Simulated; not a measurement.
Reactions of CH6BSb (`[BH2][SbH][CH3]`).

Calculated with an electronic-structure code (gas phase, PBE0-D4/def2-TZVP geometries, no zero-point term in ΔE). CCSD(T)/CBS adds triple-zeta CCSD(T) − MP2 to the extrapolated MP2 energy (def2 sets, frozen cores). This one scheme is used for every species. DFT in def2-TZVPP. def2 core potentials past Kr. For Ge, Sb outer-core shells are correlated without core-valence functions, which leaves a few kJ/mol of doubt a bond. Scalar relativity is left out up to krypton. Each species was taken in one conformer, which may not be the lowest. Close contacts that the SMILES don't draw, and that count in the energies: Cl···B 2.15 Å in `BC(F)Cl`; H···B 1.38 Å in `B[SiH2][SbH][CH3]`.

```tsv
reaction	ωB97X-V (kJ/mol)	CCSD(T)/CBS(def2) (kJ/mol)
`[BH2][SbH][CH3]` + `NBS` → `[CH3][SbH][SH]` + `BBN`	42	47
`[BH2][SbH][CH3]` + `NCO[SiH3]` → `BCO[SiH3]` + `[CH3][SbH][NH2]`	-20	-19
`[BH2][SbH][CH3]` + `CB(N)N` → `BNB(C)N` + `[CH3][SbH2]`	-129	-124
`[BH2][SbH][CH3]` + SiH₄ → `[BH2][SbH][SiH3]` + CH₄	-74	-75
`[BH2][SbH][CH3]` + `NCBO` → `BBO` + `[CH3][SbH][CH2]N`	73	73
`[BH2][SbH][CH3]` + `C[N](C)[ZnH]` → `[CH3][SbH][CH3]` + `B[N](C)[ZnH]`	-203	-209
`[BH2][SbH][CH3]` + `OCOC[SiH3]` → `[CH3][SbH][SiH3]` + `BCOCO`	-53	-50
`[BH2][SbH][CH3]` + `OC(F)Cl` → `BC(F)Cl` + `[CH3][SbH][OH]`	-40	-46
`[BH2][SbH][CH3]` + `B[SiH2]B[SiH2]C` → `B[SiH2][SbH][CH3]` + `BB[SiH2]C`	-82	-87
`[BH2][SbH][CH3]` + `C[NH][GeH3]` → `B[N](C)[GeH3]` + `[CH3][SbH2]`	-152	-149
```

Largest T1 diagnostic: 0.016, for `B[N](C)[ZnH]`.

Wall times of runs on species here (5 to 15 atoms): PBE0-D4/def2-TZVPP single point (30 runs), 0.25 to 4.5 s each on 2 to 4 threads; PBE0-D4/def2-TZVP vibrational analysis (24 runs), 1.7 s to 3.5 min each on 2 to 4 threads, plus one NVIDIA H100 GPU for one of the runs. They ran on various AMD EPYC, Arm Neoverse and Intel Xeon processors (where recorded). Some hosts and some GPUs were shared, and the program was a development build.
